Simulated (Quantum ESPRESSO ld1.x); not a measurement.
Values are calculated unless marked as measured or tabulated.
Problem. Species: Pa XXX. Configuration: [Kr] 4d10 4f14 5s2. Level of theory: scalar-relativistic Kohn-Sham, LDA (Slater exchange, VWN5 correlation), spin-polarised, spherical densities, point nucleus (ld1.x of Quantum ESPRESSO 7.5). Some entries of the table are withheld. Estimate them.

orbital  occ.  eigenvalue (eV)  r(max) (bohr)  <r> (bohr)
1s          2              (1)         0.0083     0.01387
2s          2         -21849.6          0.049     0.05823
2p          6              (2)          0.042     0.05411
3s          2         -6081.75          0.139      0.1501
3p          6         -5107.88          0.141      0.1541
3d         10         -4253.18          0.116         (3)
4s          2         -2103.46          0.309      0.3234
4p          6         -1781.86          0.329      0.3467
4d         10              (4)          0.329      0.3572
4f         14         -1109.41          0.285         (5)
5s          2         -990.947          0.615      0.6253

Solution. 
(1) 1s eigenvalue (eV): -113798
(2) 2p eigenvalue (eV): -18352.2
(3) 3d <r> (bohr): 0.1399
(4) 4d eigenvalue (eV): -1455.54
(5) 4f <r> (bohr): 0.3481

Run time: the run behind this took 0.88 s (wall time) on one thread (processor not recorded).
